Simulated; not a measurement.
# Nudged elastic band run: ClH3Sn

The input (input.yaml):

```yaml
crystal:
  periodic: [false, false, false]
  atoms:
    - { symbol: Sn, position_ang: [0.323783, 0.0, 0.067013] }
    - { symbol: Cl, position_ang: [0.728631, 0.0, 2.384702] }
    - { symbol: H, position_ang: [1.854809, 0.0, -0.660199] }
    - { symbol: H, position_ang: [-0.557312, 1.410213, -0.261558] }
    - { symbol: H, position_ang: [-0.557312, -1.410213, -0.261558] }
basis:
  gaussian: { orbitals: def2-mTZVP }
hamiltonian:
  xc: { name: BHLYP }
  dispersion: d4
neb:
  order_check: false
  images: 9
  f_tol: 0.03
  max_iterations: 60
  final_atoms:
    - { symbol: Sn, position_ang: [-0.24709493, -2.6e-07, -0.9558053] }
    - { symbol: Cl, position_ang: [1.56739117, -6.9e-07, 1.49543847] }
    - { symbol: H, position_ang: [2.70453029, 2.8e-07, 0.88947952] }
    - { symbol: H, position_ang: [-1.11611392, 1.26449483, -0.08035707] }
    - { symbol: H, position_ang: [-1.11611361, -1.26449417, -0.08035563] }
  initial_path:
    images:
      - { positions_ang: [[0.323783, 0.0, 0.067013], [0.728631, 0.0, 2.384702], [1.854809, 0.0, -0.660199], [-0.557312, 1.410213, -0.261558], [-0.557312, -1.410213, -0.261558]] }
      - { positions_ang: [[0.25914185, 0.0, 0.05344758], [0.88509356, 0.0, 2.33330637], [1.86710435, 0.0, -0.46703114], [-0.60937038, 1.4121304, -0.3256614], [-0.60937038, -1.4121304, -0.3256614]] }
      - { positions_ang: [[0.1945007, 0.0, 0.03988215], [1.04155613, 0.0, 2.28191074], [1.87939969, 0.0, -0.27386327], [-0.66142876, 1.4140478, -0.38976481], [-0.66142876, -1.4140478, -0.38976481]] }
      - { positions_ang: [[0.12985954, 0.0, 0.02631673], [1.19801869, 0.0, 2.23051511], [1.89169504, 0.0, -0.08069541], [-0.71348714, 1.4159652, -0.45386821], [-0.71348714, -1.4159652, -0.45386821]] }
      - { positions_ang: [[0.06521839, 0.0, 0.0127513], [1.35448125, 0.0, 2.17911948], [1.90399039, 0.0, 0.11247246], [-0.76554552, 1.4178826, -0.51797162], [-0.76554552, -1.4178826, -0.51797162]] }
      - { positions_ang: [[0.00057724, 0.0, -0.00081412], [1.51094381, 0.0, 2.12772385], [1.91628574, 0.0, 0.30564032], [-0.8176039, 1.4198, -0.58207502], [-0.8176039, -1.4198, -0.58207502]] }
      - { positions_ang: [[-0.04895719, -5.0e-08, -0.19181235], [1.52223328, -1.4e-07, 2.00126677], [2.07393465, 6.0e-08, 0.42240816], [-0.8773059, 1.38873897, -0.48173143], [-0.87730584, -1.38873883, -0.48173114]] }
      - { positions_ang: [[-0.09849163, -1.0e-07, -0.38281059], [1.53352275, -2.8e-07, 1.87480969], [2.23158356, 1.1e-07, 0.539176], [-0.9370079, 1.35767793, -0.38138784], [-0.93700778, -1.35767767, -0.38138726]] }
      - { positions_ang: [[-0.14802606, -1.5e-07, -0.57380883], [1.54481223, -4.2e-07, 1.74835262], [2.38923247, 1.7e-07, 0.65594384], [-0.99670991, 1.3266169, -0.28104425], [-0.99670972, -1.3266165, -0.28104339]] }
      - { positions_ang: [[-0.19756049, -2.1e-07, -0.76480706], [1.5561017, -5.5e-07, 1.62189554], [2.54688138, 2.3e-07, 0.77271168], [-1.05641191, 1.29555587, -0.18070066], [-1.05641167, -1.29555533, -0.18069951]] }
      - { positions_ang: [[-0.24709493, -2.6e-07, -0.9558053], [1.56739117, -6.9e-07, 1.49543847], [2.70453029, 2.8e-07, 0.88947952], [-1.11611392, 1.26449483, -0.08035707], [-1.11611361, -1.26449417, -0.08035563]] }
```

Run as:

```bash
$ dft run input.yaml --threads 1 --pin off --max-ram 2048MiB --backend cpu --events-out ev --progress --plain --runs-dir out
```

Output, in part (warnings, iteration lines, the closing report on the highest movable image, with atoms numbered from 0):

```
NEB end point (image 0): max|allowed force component| = 2.020e-2 eV/Å (the criterion of neb.relax_end_points is 1.000e-2)
NEB end point (image 10): max|allowed force component| = 1.230e-2 eV/Å (the criterion of neb.relax_end_points is 1.000e-2)
NEB iter   1: max|band force component| = 4.176e0 eV/Å  barrier→ = 3.4785 eV  barrier← = 1.9184 eV  Δτ_max = 0.1937 Å  (295 SCF iters)
NEB iter   2: max|band force component| = 2.483e0 eV/Å  barrier→ = 2.7312 eV  barrier← = 1.1710 eV  Δτ_max = 0.2000 Å  (273 SCF iters)
NEB iter   3: max|band force component| = 8.025e-1 eV/Å  barrier→ = 2.4196 eV  barrier← = 0.8595 eV  Δτ_max = 0.1931 Å  (271 SCF iters)
NEB iter   4: max|band force component| = 1.223e0 eV/Å  barrier→ = 2.5082 eV  barrier← = 0.9481 eV  Δτ_max = 0.1002 Å  (280 SCF iters)
NEB iter   5: max|band force component| = 7.622e-1 eV/Å  barrier→ = 2.3941 eV  barrier← = 0.8339 eV  Δτ_max = 0.1010 Å  (270 SCF iters)
NEB iter   6: max|band force component| = 8.391e-1 eV/Å  barrier→ = 2.3483 eV  barrier← = 0.7882 eV  CI = image 5  Δτ_max = 0.2000 Å  (272 SCF iters)
NEB iter   7: max|band force component| = 3.019e-1 eV/Å  barrier→ = 2.4214 eV  barrier← = 0.8613 eV  CI = image 5  Δτ_max = 0.0472 Å  (267 SCF iters)
NEB iter   8: max|band force component| = 9.939e-2 eV/Å  barrier→ = 2.4169 eV  barrier← = 0.8568 eV  CI = image 5  Δτ_max = 0.0193 Å  (274 SCF iters)
NEB iter   9: max|band force component| = 2.942e-2 eV/Å  barrier→ = 2.4162 eV  barrier← = 0.8560 eV  CI = image 5  Δτ_max = 0.0000 Å  (468 SCF iters)
Total energy: -18399.43268341 eV, -676.1666795318 hartree
Atom 0 at     0.239040    -0.000000    -0.465232 Å, force     0.002120    -0.000000    -0.025431 eV/Å
Atom 1 at     1.352206    -0.000000     2.042078 Å, force     0.005472    -0.000000     0.006517 eV/Å
Atom 2 at     1.824780     0.000000     0.426638 Å, force    -0.013973     0.000000     0.005499 eV/Å
Atom 3 at    -0.811713     1.355349    -0.367542 Å, force     0.003191     0.001438     0.006707 eV/Å
Atom 4 at    -0.811713    -1.355349    -0.367542 Å, force     0.003191    -0.001438     0.006707 eV/Å
Dipole moment:    -0.166142    -0.000000    -0.671470 e Å
```

It converged. A vibrational analysis at the climbing image gives one clearly imaginary mode, 1194i cm⁻¹: a first-order saddle point. The orbitals stay closed-shell, which can raise the energy where a bond breaks towards radicals; this wasn't checked here.

Final band (atoms are numbered from 1 in the order of the input):

```csv
image,path coordinate (Å),energy (eV),Sn1–H3 (Å),Cl2–H3 (Å)
0,0.00,0.00,1.69,3.25
1,0.30,0.10,1.69,2.97
2,0.61,0.45,1.67,2.64
3,0.91,1.13,1.67,2.31
4,1.22,1.99,1.70,2.00
5,1.52,2.42,1.82,1.68
6,1.82,2.07,2.07,1.40
7,2.12,1.78,2.44,1.31
8,2.42,1.67,2.79,1.29
9,2.72,1.59,3.13,1.29
10,3.02,1.56,3.48,1.29
```

Time of the run: 2.7 min on 1 thread of Intel(R) Xeon(R) Platinum 8559C (Emerald Rapids) (shared host), peak memory 0.15 GiB.
